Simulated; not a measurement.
`[F][GeH2][AlH2]` + `C[O][Ge]([F])([Cl])[SeH]` → `C[O][GeH2][AlH2]` + `[F][Ge]([F])([Cl])[SeH]`  (redistribution)

Gas-phase electronic energies from the program, PBE0-D4/def2-TZVP geometries. CCSD(T)/CBS is the MP2 limit (def2-TZVPP, def2-QZVPP) plus CCSD(T) − MP2 in def2-TZVPP, frozen cores. DFT in def2-TZVPP. For Ge, Se outer-core shells are correlated without core-valence functions, which leaves a few kJ/mol of doubt a bond. Scalar relativity is left out up to krypton. One conformer a species, not always the lowest.

`[F][GeH2][AlH2]`:

Z-matrix (Å, degrees):
```
Ge
Al 1 2.493
F 1 1.758 2 108.2
H 1 1.545 2 115.6 3 -116.7
H 1 1.546 2 115.7 3 116.7
H 2 1.583 1 120.5 3 0.2
H 2 1.587 1 118.2 3 180.0
```

`C[O][Ge]([F])([Cl])[SeH]`:

```xyz
10

C     0.297   -1.638   -0.293
O    -0.575   -0.531   -0.116
Ge    0.084    1.081    0.014
F     1.286    1.015    1.256
Cl    1.155    1.650   -1.738
Se   -1.594    2.599    0.475
H     0.848   -1.565   -1.236
H     1.009   -1.725    0.532
H    -0.325   -2.533   -0.321
H    -2.185    1.648    1.428
```

`C[O][GeH2][AlH2]`:

Cartesian coordinates in Å:
```
C 0.769 1.009 -1.335
O 1.284 0.669 -0.075
Ge 0.097 0.245 1.204
Al -1.143 -1.836 0.600
H 1.609 1.198 -2.009
H 0.151 1.917 -1.300
H 0.162 0.202 -1.773
H -0.829 1.478 1.391
H 0.973 0.124 2.467
H -0.964 -2.494 -0.833
H -2.110 -2.512 1.663
```

`[F][Ge]([F])([Cl])[SeH]`:

Cartesian coordinates in Å:
```
F 0.467 1.987 0.510
Ge -0.120 0.395 0.268
F -1.810 0.575 0.037
Cl 0.110 -0.697 2.064
Se 0.959 -0.467 -1.581
H 0.394 -1.794 -1.297
```

```csv
level,ΔE (eV)
ωB97X-V,0.19
ωB97M-V,0.19
HF/def2-QZVPP,0.23
HF/CBS(def2),0.23
```

Question: What does CCSD(T)/CBS give? (Best estimate.)

Answer: Computed: +0.19 eV. The listed levels differ from it by 0.00, 0.00, 0.04, 0.04 eV.

Largest T1 diagnostic among the species: 0.012.

In def2-TZVPP, CCSD(T) changes the Hartree–Fock value by −0.05 eV (the triples alone add −0.01 eV) and MP2 changes it by −0.05 eV.

CCSD(T)/CBS has its own doubt, a few kJ/mol and more with outer-core shells, so smaller differences from it don't rank the levels.

Wall-clock times of runs on species here (6 to 11 atoms): PBE0-D4/def2-TZVPP single point (4 runs), 2 to 3.1 s each on 2 to 4 threads, plus one NVIDIA H100 GPU for one of the runs; B97M-V/def2-TZVPP single point (2 runs), 6 to 9 s each on 2 to 4 threads; PBE0-D4/def2-TZVP relaxation (4 runs), 22 to 47 s each on 2 to 4 threads, plus one NVIDIA H100 GPU for one of the runs; PBE0-D4/def2-TZVP vibrational analysis (2 runs), 77 to 93 s each on 2 to 4 threads. They ran on various AMD EPYC, Arm Neoverse and Intel Xeon processors (where recorded). Some hosts and some GPUs were shared, so the times are rough. The program was a development build.
